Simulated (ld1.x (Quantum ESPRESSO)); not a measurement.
# Cutoff test, Ac, TM

| Item | Value |
| --- | --- |
| Element | Ac |
| Generator | ld1.x (Quantum ESPRESSO) 7.5 |
| Type | norm-conserving Troullier–Martins (Kleinman–Bylander form) |
| Functional | PBE |
| Relativity | scalar-relativistic |
| Frozen core | [Xe] 4f14 5d10 |
| Valence charge | 11 |
| Reference configuration | 5f0 6s2 6p6 6d1 7s1.5 7p0 (charge +0.5) |
| Partial waves | 6s (bound): rc 1.60 bohr; 6p (bound): rc 2.70 bohr; 5f (bound, empty): rc 0.45 bohr; 6d (bound): rc 3.85 bohr |
| Local potential | the d channel |
| Core correction | none |

Occupied shells without a wave of their own: 7s. They enter only through the test configuration that unscreens the potential.

The pseudo-atom Hamiltonian at the reference potential is diagonalised in spherical Bessel functions j_l(qr) that vanish at 20 bohr, with q² up to the cutoff. All-electron valence levels (Ry): 6s -3.1860, 7s -0.4585, 6p -1.6811, 7p -0.2266, 5f -0.1949, 6d -0.3490.

Task: How do the lowest levels (Ry) of each channel move with the cutoff, and are there ghosts?

Result:

| cutoff (Ry) | s #1 | s #2 | p #1 | p #2 | p #3 | f #1 | d #1 | Σ f·Δε (mRy) |
| --- | --- | --- | --- | --- | --- | --- | --- | --- |
| 8 | -2.9309 | -0.5396 | -1.6706 | -0.2306 | -0.0358 | 0.0042 | -0.3482 | 581.1 |
| 12 | -3.0805 | -0.5422 | -1.6747 | -0.2310 | -0.0359 | 0.0042 | -0.3490 | 252.9 |
| 15 | -3.1291 | -0.5424 | -1.6797 | -0.2312 | -0.0360 | 0.0042 | -0.3490 | 125.2 |
| 21 | -3.1550 | -0.5424 | -1.6811 | -0.2313 | -0.0360 | 0.0042 | -0.3490 | 65.4 |
| 30 | -3.1630 | -0.5425 | -1.6813 | -0.2314 | -0.0360 | 0.0042 | -0.3490 | 47.6 |
| 40 | -3.1815 | -0.5426 | -1.6814 | -0.2314 | -0.0360 | 0.0042 | -0.3490 | 10.0 |
| 45 | -3.1841 | -0.5427 | -1.6814 | -0.2314 | -0.0360 | 0.0042 | -0.3490 | 4.9 |
| 55 | -3.1852 | -0.5427 | -1.6814 | -0.2314 | -0.0360 | 0.0042 | -0.3490 | 2.6 |
| 70 | -3.1857 | -0.5427 | -1.6814 | -0.2314 | -0.0360 | 0.0042 | -0.3490 | 1.4 |
| 80 | -3.1862 | -0.5427 | -1.6814 | -0.2314 | -0.0360 | 0.0042 | -0.3490 | 0.6 |
| 100 | -3.1864 | -0.5427 | -1.6814 | -0.2314 | -0.0360 | 0.0042 | -0.3490 | 0.1 |
| 400 | -3.1865 | -0.5427 | -1.6814 | -0.2314 | -0.0360 | 0.0042 | -0.3490 | 0.0 |

Result: no extra level below or beside the all-electron valence levels (s, p, f, d tested); 10 mRy is reached at 40 Ry and 1 mRy at 80 Ry.

The potential misses its own reference levels by up to 1.1 eV, so it is not fit for use. The 5f radius (0.45 bohr) lies inside the outermost node of the all-electron wave (0.47 bohr), which a nodeless pseudo-wave cannot match soundly. 1 of 7 tests not solved or not reliable.

The run behind this needed 3.3 s of wall time on one thread (processor not recorded).
